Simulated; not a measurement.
Values are calculated unless marked as measured or tabulated.
Fm76+, configuration [Ar] 3d6. Code: a radial shooting solver on a logarithmic mesh with Libxc functionals. Model: scalar-relativistic Kohn-Sham, r2SCAN, spin-polarised, spherical densities, finite nucleus; open shells are filled with parallel spins first (spin-orbit coupling, left out, can overturn this in heavy ions); meta-GGA in the generalised Kohn-Sham scheme; Fermi nuclear charge, rms radius 5.89 fm (estimated from 0.836 A^(1/3) + 0.57 fm).

Normalised radial functions P(r) = r R(r), r in bohr:

```
   r/bohr * 3p down, o 3d down (the largest magnitude, 3.06, reaches the edge; | marks zero, & curves that meet)
 0.001267                             &
 0.001802                             o*
 0.002562                             o*
 0.003613                             o *
 0.005138                             o  *
 0.007247                             o    *
  0.01031                             |o      *
  0.01465                             |o          *
  0.02067                             |  o           *
  0.02939                             |      o        *
  0.04179                             |          *o
  0.05895                            *|                   o
  0.08382           *                 |                         o
   0.1182  *                          |                         o
   0.1681        *                    |                o
    0.239                     *       |      o
   0.3372                            *|o
   0.4794                             &
   0.6763                             &
```

3p down: eigenvalue -11032.9 eV, 1 radial node at r = 0.0574 bohr, <r> = 0.131 bohr, 90 % of the charge inside 0.194 bohr. 3d down: eigenvalue -9984.2 eV, 0 radial nodes, <r> = 0.118 bohr, 90 % of the charge inside 0.181 bohr.

Timing: the calculation behind this took 0.11 s of wall time on one thread (processor not recorded).
